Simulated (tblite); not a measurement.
Computed with GFN2-xTB (tblite): harmonic, unscaled wavenumbers at the GFN2-xTB geometry, gas phase. Errors from tens to a few hundred cm⁻¹ against measured bands are possible. One conformer each. Open shells enter through the occupations alone, without spin polarisation, and single modes of such species can be off by tens of per cent. Thermal functions are those of the rigid rotor and harmonic oscillator, without mixing of conformers.

Task: Order these by their heat capacity Cp at 298.15 K, highest first (J/(mol K)).
A. `CC1=CO[C]([S-])[C@H]1C#N` [radical]
B. `[CH2][C@H]1C(C(Cl)(F)F)=C1` [radical]
C. `C1(O)=C([CH][C@@H](F)O1)F` [radical]
D. `N#CCC1=[C]C=C[C@@H]1Cl` [radical]
E. `FC1=CN=C[C@H](F)[N]1` [radical]

Result: A (141.2), B (138.3), D (134.7), C (117.6), E (108.0).

```json
{"SMILES": "CC1=CO[C]([S-])[C@H]1C#N", "atoms": "14", "mass (u)": "139.01", "symmetry number": "1", "modes under 300 cm⁻¹": "6", "ZPE (kJ/mol)": "243.4", "S translation (J/(mol K))": "170.4", "S rotation": "122.9", "S vibration": "105.0", "S spin": "5.8", "S": "404.0", "Cp": "141.2"}
{"SMILES": "[CH2][C@@H]1C=C1C(F)(F)Cl", "atoms": "12", "mass (u)": "137.00", "symmetry number": "1", "modes under 300 cm⁻¹": "5", "ZPE (kJ/mol)": "185.6", "S translation (J/(mol K))": "170.2", "S rotation": "120.7", "S vibration": "101.3", "S spin": "5.8", "S": "398.0", "Cp": "138.3"}
{"SMILES": "N#CCC1=[C]C=C[C@@H]1Cl", "atoms": "14", "mass (u)": "138.01", "symmetry number": "1", "modes under 300 cm⁻¹": "5", "ZPE (kJ/mol)": "249.5", "S translation (J/(mol K))": "170.3", "S rotation": "123.4", "S vibration": "98.2", "S spin": "5.8", "S": "397.6", "Cp": "134.7"}
{"SMILES": "OC1=C(F)[CH][C@@H](F)O1", "atoms": "11", "mass (u)": "121.01", "symmetry number": "1", "modes under 300 cm⁻¹": "3", "ZPE (kJ/mol)": "171.3", "S translation (J/(mol K))": "168.7", "S rotation": "117.7", "S vibration": "61.2", "S spin": "5.8", "S": "353.4", "Cp": "117.6"}
{"SMILES": "FC1=CN=C[C@H](F)[N]1", "atoms": "11", "mass (u)": "117.03", "symmetry number": "1", "modes under 300 cm⁻¹": "2", "ZPE (kJ/mol)": "176.6", "S translation (J/(mol K))": "168.3", "S rotation": "116.6", "S vibration": "52.2", "S spin": "5.8", "S": "342.8", "Cp": "108.0"}
```

Entropies and Cp are for 298.15 K and 1 bar.

Cost: 5 timed runs behind this (GFN2-xTB harmonic vibrations; inputs of 11 to 14 atoms) took 0.19 to 0.41 s of wall time each (median 0.27 s), on one thread of various Arm Neoverse and Intel Xeon processors. The hosts were shared, so the times are rough.
